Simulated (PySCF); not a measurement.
## Assigning NMR signals

Molfile (atoms numbered from 1):
```
C3H5F3O
     RDKit          3D

 12 11  0  0  0  0  0  0  0  0999 V2000
    1.1211   -0.8595    0.0100 C   0  0  0  0  0  0  0  0  0  0  0  0
    0.1514    0.2349   -0.4164 C   0  0  2  0  0  0  0  0  0  0  0  0
    0.7154    1.4821   -0.1300 O   0  0  0  0  0  0  0  0  0  0  0  0
   -1.1828    0.0714    0.3293 C   0  0  0  0  0  0  0  0  0  0  0  0
   -1.8036   -1.0683   -0.0048 F   0  0  0  0  0  0  0  0  0  0  0  0
   -2.0280    1.0750    0.0206 F   0  0  0  0  0  0  0  0  0  0  0  0
   -1.0549    0.0753    1.6577 F   0  0  0  0  0  0  0  0  0  0  0  0
    0.6971   -1.8385   -0.1939 H   0  0  0  0  0  0  0  0  0  0  0  0
    2.0501   -0.7423   -0.5390 H   0  0  0  0  0  0  0  0  0  0  0  0
    1.3301   -0.7636    1.0721 H   0  0  0  0  0  0  0  0  0  0  0  0
   -0.0913    0.1413   -1.4888 H   0  0  0  0  0  0  0  0  0  0  0  0
    0.0964    2.1916   -0.3429 H   0  0  0  0  0  0  0  0  0  0  0  0
  1  2  1  0
  2  3  1  0
  2  4  1  0
  4  5  1  0
  4  6  1  0
  4  7  1  0
  1  8  1  0
  1  9  1  0
  1 10  1  0
  2 11  1  6
  3 12  1  0
M  END
```

- couplings computed with B3LYP/pcJ-1 (spin–dipole term only in couplings to heteroatoms)
- geometry from GFN2-xTB
- PBE0/pcSseg-1 with gauge-including orbitals
- program: PySCF
- rapidly exchanging positions averaged, relativity neglected, one conformer, no solvent

Referencing at the same level of theory: ¹³C (σ = 186.93 ppm) and ¹H (σ = 31.72 ppm) vs TMS.

Q: Assign these signals to the numbered atoms. ¹³C{¹H} NMR (computed): δ 135.0 (C, q, J = 351.3 Hz), 73.0 (CH, q, J = 30.3 Hz), 16.9 (CH3).

A: 
| δ (ppm) | atoms | environment | reason |
| --- | --- | --- | --- |
| 135.0 | C4 | CF3 carbon | 3 electronegative neighbours deshield it |
| 73.0 | C2 | sp3 CH bonded to O | deshielded by the electronegative neighbour |
| 16.9 | C1 | methyl carbon | a saturated carbon with 1 carbon neighbour and no heteroatom attached |

Q: Assign these signals to the numbered atoms. ¹H NMR (400 MHz, computed): δ 4.27 (qq, J = 6.8, 5.8 Hz, 1H), 1.55 (br s, 1H), 1.47 (dq, J = 6.8, 1.0 Hz, 3H).

A: 
| δ (ppm) | atoms | environment | reason |
| --- | --- | --- | --- |
| 4.27 | H11 | hydrogen on an sp3 CH bonded to O | its carbon carries O, hence the downfield position |
| 1.55 | H12 | hydrogen on an alcohol oxygen | exchangeable; this is the value without hydrogen bonding to other molecules |
| 1.47 | H8/H9/H10 | hydrogen on a methyl carbon | – |

H12 and H8/H9/H10 lie closer than the usual error of such a calculation, so a measured spectrum could show them in the other order.

The OH or NH signal is concentration- and solvent-dependent in practice; the value given is the gas-phase one. Common functionals overestimate the size of one-bond C–F couplings by tens of Hz; these are unscaled. Splittings below 1 Hz are ignored in the labels, and close J values are merged. Unscaled 3J(H,H) at this level run about 10 % above measured values. Shifts are as computed. Against solution values, carbons near 30 ppm lie about +3 ppm off and those near 130 ppm about +5 ppm. Of 1211 compounds with measured shifts, 218 miss one by over three times the rms of a fit or turn the order of signals round; such compounds aren't used in these exercises.

Wall times with 12 atoms in the input: PBE0/pcSseg-1 NMR shielding, 14 s; B3LYP/pcJ-1 indirect spin-spin coupling, 62 s. They ran on one thread (processor not recorded). This isn't a like-for-like benchmark.
